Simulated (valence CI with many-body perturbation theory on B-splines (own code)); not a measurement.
## Lr⁵⁴⁺: one-electron terms

Calculated by relativistic CI+MBPT: three valence electrons over a frozen Dirac-Fock core [Kr] 4d10, a basis of 7 s, 7 p, 7 d, 7 f, 4 g, 2 h functions for each j, with the one-electron correlation potential Σ1 (screened to all orders), the two-electron term Σ2, the three-electron term Σ3, Breit, model QED; selected single and double excitations, second order for the rest, scaled by the run's own slope (own B-spline code, finite nucleus).

The last digits are not significant, and no measured levels were compared; by estimate large intervals hold to a few tenths of a per cent, small ones and those within an open d or f shell to about a per cent. The list stops below the first excitations out of the core.

These are the spectroscopic orbitals of the CI (the correlating ones are not listed), shaped by the core and the other valence electrons. h is the expectation value of the core's Dirac-Fock operator, without the valence repulsion; Σ1 is computed up to l = 3 at one energy for each symmetry, that of its lowest orbital but kept below the first core excitation, so for empty shells it is not the orbital's own correlation shift; Breit and QED include the response of the core.

```tsv
Orbital	h (hartree)	Σ1 (cm⁻¹)	Breit (cm⁻¹)	QED (cm⁻¹)	⟨r⟩ (bohr)
5s1/2	-97.547	-22762	21403	15826	0.4492
6s1/2	-62.604	-7951	10486	7925	0.7007
7s1/2	-43.675	-4008	5985	4637	1.003
5p1/2	-94.004	-22443	32296	2634	0.4519
6p1/2	-60.724	-8221	16609	1382	0.7055
7p1/2	-42.552	-4176	9412	813	1.014
5p3/2	-86.079	-15944	14895	3031	0.4962
6p3/2	-56.598	-6649	7964	1642	0.7584
7p3/2	-40.118	-3539	5477	983	1.076
5d3/2	-80.775	-17316	12741	-647	0.4956
6d3/2	-53.723	-7308	7014	-336	0.7661
7d3/2	-38.387	-3924	4232	-197	1.092
5d5/2	-79.253	-16030	8466	2.1	0.5064
6d5/2	-52.906	-6830	4599	17.4	0.7788
7d5/2	-37.895	-3678	2831	15.9	1.107
4f5/2	-121.48	-33972	10748	-2372	0.2510
5f5/2	-73.201	-17498	4986	-806	0.4918
4f7/2	-120.37	-32408	3864	-1553	0.2547
5f7/2	-72.742	-16768	2114	-491	0.4958
5g7/2	-67.48		195	-357	0.4620
5g9/2	-67.333		-902	-229	0.4639
```

Among the shells of the start configuration 4f3, Σ1 is largest in size for 4f5/2, where it is 0.13 % of h.

Lowest root of each symmetry, sizes in configuration state functions:

| J | Parity | Roots | Reference | Variational | Second order | Change by selected CI (cm⁻¹) | Change by second order (cm⁻¹) |
| --- | --- | --- | --- | --- | --- | --- | --- |
| 1/2 | even | 1 | 65 | 2194 | 3260 | -5528 | -1 |
| 3/2 | even | 2 | 110 | 4281 | 5524 | -3258 | -1 |
| 5/2 | even | 2 | 134 | 5155 | 7180 | -3434 | -2 |
| 7/2 | even | 2 | 136 | 4961 | 2823 | -2513 | -1 |
| 9/2 | even | 2 | 125 | 4861 | 4117 | -2726 | -1 |
| 11/2 | even | 1 | 99 | 3741 | 2040 | -2455 | -2 |
| 13/2 | even | 1 | 69 | 3114 | 3425 | -3002 | -2 |
| 1/2 | odd | 3 | 63 | 2834 | 2620 | -4766 | 0 |
| 3/2 | odd | 7 | 110 | 5169 | 4641 | -4268 | 0 |
| 5/2 | odd | 8 | 130 | 6467 | 5932 | -5085 | 0 |
| 7/2 | odd | 8 | 132 | 6670 | 9066 | -3489 | 0 |
| 9/2 | odd | 8 | 117 | 6154 | 970 | -2705 | 0 |
| 11/2 | odd | 6 | 91 | 5074 | 2094 | -2295 | 0 |
| 13/2 | odd | 4 | 56 | 3862 | 2657 | -2867 | 0 |
| 15/2 | odd | 3 | 29 | 2255 | 288 | -3049 | 0 |
| 17/2 | odd | 1 | 8 | 1204 | 300 | -3271 | 0 |

Cost: the run behind this took 44 s (wall time) on one thread of Intel Xeon at 2.3 GHz. The host was shared, so the time is rough.
